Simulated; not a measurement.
Results of a calculation; reference values are marked as such.
Coulomb parameter of the 5f shell of the americium ion Am+ in the model configuration [Rn] 5f6 6d1 7s1, as a second difference U = [E(n + 0.25) + E(n - 0.25) - 2 E(n)] / (0.25)^2 with all orbitals relaxed. "Bare": the charge of the atom changes with n. "Screened": the 6d shell takes up the change at fixed total charge, which measures U(5f,5f) + U(6d,6d) - 2 U(5f,6d). Code: a radial shooting solver on a logarithmic mesh with Libxc functionals. Model: scalar-relativistic Kohn-Sham, PBE, spin-unpolarised, spherical densities, point nucleus.

case                     configuration  E - E(n) (eV)
start                 [Rn] 5f6 6d1 7s1          0.000
bare +0.25         [Rn] 5f6.25 6d1 7s1         -2.731
bare -0.25         [Rn] 5f5.75 6d1 7s1          3.470
screened +0.25  [Rn] 5f6.25 6d0.75 7s1         -1.049
screened -0.25  [Rn] 5f5.75 6d1.25 7s1          1.207

U(bare) = 11.818 eV, U(screened by 6d) = 2.535 eV, against the Slater integral F0(5f,5f) = 19.577 eV with frozen orbitals.

Time and hardware: 5 timed runs behind this needed 0.28 to 0.29 s of wall time each (median 0.28 s), on one thread (processor not recorded).
